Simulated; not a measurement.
C₂H₅In. The species carries charge 0 and has multiplicity 1. In: def2 effective core potential. The bonds changed during the relaxation, so this is another structure than the one it started from.

```xyz
8

C     0.8382    0.4432    0.4480
C     0.4160   -0.7300   -0.0401
In   -1.7521    1.3100   -0.3186
H     0.7334    0.6961    1.4978
H     1.3794    1.1556   -0.1654
H    -0.0789   -1.4652    0.5832
H     0.5660   -1.0064   -1.0769
H    -2.1021   -0.4034   -0.9279
```

**Question.** What are the harmonic wavenumbers in cm⁻¹ at PBE0-D4/def2-TZVP (finite differences of forces, unscaled)? (Estimate.)

**Answer.** The calculation gave: 149, 208, 217, 333, 433, 818, 947, 971, 1039, 1232, 1359, 1421, 1467, 1646, 3151, 3172, 3230, 3263.

**Question.** Is this a minimum?

**Answer.** Yes, all 18 modes are real.

**Question.** Give the ideal-gas thermochemistry at 298.15 K and 1 bar (rigid rotor, harmonic oscillator; point group Cs, symmetry number 1).

**Answer.** Zero-point energy 149.9 kJ/mol; H(298) − E = 166.6 kJ/mol; entropy 315.6 J/(mol·K), of which translation 170.8, rotation 105.4, vibration 39.4; G(298) − E = 72.6 kJ/mol.

**Question.** Rotational constants (cm⁻¹)?

**Answer.** 0.7212, 0.09085, 0.08341.

Wall-clock times of runs on this molecule (8 atoms): PBE0-D4/def2-TZVP relaxation, 29 s; PBE0-D4/def2-TZVP vibrational analysis, 1.9 min. They ran on 2 threads of Arm Neoverse V1. The hosts were shared, and the program was a development build.
